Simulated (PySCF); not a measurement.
**`[C-]#[N+]c1ccc(SC)n1C`, C7H8N2S**

Geometry:
| atom | x (Å) | y (Å) | z (Å) |
| --- | --- | --- | --- |
| C1 | -4.203 | -1.107 | 0.296 |
| N2 | -3.027 | -1.183 | 0.255 |
| C3 | -1.675 | -1.276 | 0.209 |
| C4 | -0.838 | -2.312 | 0.578 |
| C5 | 0.485 | -1.882 | 0.322 |
| C6 | 0.406 | -0.596 | -0.195 |
| S7 | 1.630 | 0.535 | -0.729 |
| C8 | 3.104 | -0.445 | -0.416 |
| N9 | -0.909 | -0.228 | -0.263 |
| C10 | -1.398 | 1.038 | -0.747 |
| H11 | -1.160 | -3.267 | 0.985 |
| H12 | 1.394 | -2.451 | 0.496 |
| H13 | 3.100 | -1.367 | -1.015 |
| H14 | 3.198 | -0.688 | 0.652 |
| H15 | 3.955 | 0.179 | -0.721 |
| H16 | -2.492 | 1.048 | -0.678 |
| H17 | -0.995 | 1.865 | -0.142 |
| H18 | -1.105 | 1.191 | -1.797 |

Computed with TDDFT CAM-B3LYP/aug-cc-pVDZ excited states, vertical, gas phase (PySCF). Geometry: PBE0-D3(BJ)/def2-SVP.

Task: How strongly do the lowest singlets absorb one photon, and two photons of half the energy?

Result: δ for parallel linear polarisation; σ at the peak of a Lorentzian of half width 0.1 eV, single beam; Ω is circular over linear.
| state | E (eV) | f | photon λ (nm) | δ (au) | σ (GM) | Ω | main |
| --- | --- | --- | --- | --- | --- | --- | --- |
| S1 | 4.79 | 0.001 | 517 | 53.7 | 0.45 | 1.50 | HOMO→LUMO 0.78, HOMO→LUMO+10 0.09 |
| S2 | 4.91 | 0.458 | 505 | 1040 | 9.18 | 0.78 | HOMO→LUMO+1 0.91 |
| S3 | 5.10 | 0.004 | 486 | 9.63 | 0.09 | 1.50 | HOMO→LUMO+2 0.43, HOMO→LUMO+3 0.21 |
| S4 | 5.24 | 0.001 | 473 | 2.72 | 0.03 | 1.50 | HOMO→LUMO+5 0.21, HOMO→LUMO+2 0.20 |
| S5 | 5.43 | 0.007 | 457 | 30.2 | 0.33 | 1.50 | HOMO→LUMO+3 0.40, HOMO→LUMO+2 0.17 |
| S6 | 5.75 | 0.024 | 431 | 108 | 1.31 | 1.21 | HOMO→LUMO+4 0.83 |

Among these, the strongest one-photon state is S2, the strongest two-photon state S2, with a dipole change of 4.9 D (relaxed, norm of the difference vector).

Cost: the PySCF run behind this (18 atoms in its input) took 88 s of wall time on one thread of Intel Xeon 6975P-C. The host was shared, so the time is rough.
